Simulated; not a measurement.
Cm22+, 74 electrons, occupied as [Xe] 4f14 5d6.

Method: Dirac Kohn-Sham, LB94 model potential, spin-unpolarised, spherical densities, finite nucleus; open shells fill j = l - 1/2 first; Fermi nuclear charge, rms radius 5.8153 fm; computed with a radial shooting solver on a logarithmic mesh with Libxc functionals.

Energy parts (eV):
| part | energy |
|---|---|
| kinetic | 1066280.55 |
| electron-nucleus | -2176450.97 |
| Hartree | 275576.66 |
(The LB94 potential has no energy functional, so no total or exchange-correlation energy is given.)

Orbitals (lengths in bohr, moments of r in powers of bohr; r(90%) holds 90 % of the orbital's charge):
orbital,occ.,eigenvalue (eV),<r>,r(90%)
1s1/2,2,-129271.6,0.01279,0.0238
2s1/2,2,-24992.27,0.05281,0.0838
2p1/2,2,-24202.49,0.04243,0.0723
2p3/2,4,-19429.12,0.05324,0.0866
3s1/2,2,-6791.320,0.1377,0.204
3p1/2,2,-6420.280,0.1289,0.195
3p3/2,4,-5308.065,0.1482,0.222
3d3/2,4,-4712.155,0.1274,0.198
3d5/2,6,-4491.771,0.1331,0.205
4s1/2,2,-2150.187,0.2980,0.427
4p1/2,2,-1979.024,0.2951,0.428
4p3/2,4,-1682.339,0.3323,0.479
4d3/2,4,-1407.198,0.3266,0.482
4d5/2,6,-1353.058,0.3374,0.497
4f5/2,6,-991.9213,0.3205,0.493
4f7/2,8,-977.0425,0.3257,0.500
5s1/2,2,-860.1646,0.5949,0.835
5p1/2,2,-788.9900,0.6101,0.862
5p3/2,4,-706.0273,0.6765,0.951
5d3/2,4,-596.7354,0.7172,1.02
5d5/2,2,-582.7307,0.7356,1.05

The highest occupied level is 5d5/2 at -582.73 eV. For comparison, the ionisation energy in NIST's Atomic Spectra Database is 580 eV (theoretical). In exact Kohn-Sham theory the highest level is minus the ionisation energy, but local and semilocal functionals leave it too shallow, through self-interaction and a potential that decays too fast; potentials with the right tail come closer. Summed over all electrons, <r^2> = 11.49 bohr^2, which gives a Langevin (diamagnetic) susceptibility term of -9.1 x 10^-6 cm^3/mol. The electron density at the nucleus is 8.68e+06 e/bohr^3. The density falls to 0.001 e/bohr^3 at r = 1.68 bohr.

Beside tabulated values, note that spin-unpolarised runs miss the spin-polarisation part of the exchange energy of open shells.

Cost: the calculation behind this took 0.2 s of wall time on one thread (processor not recorded).
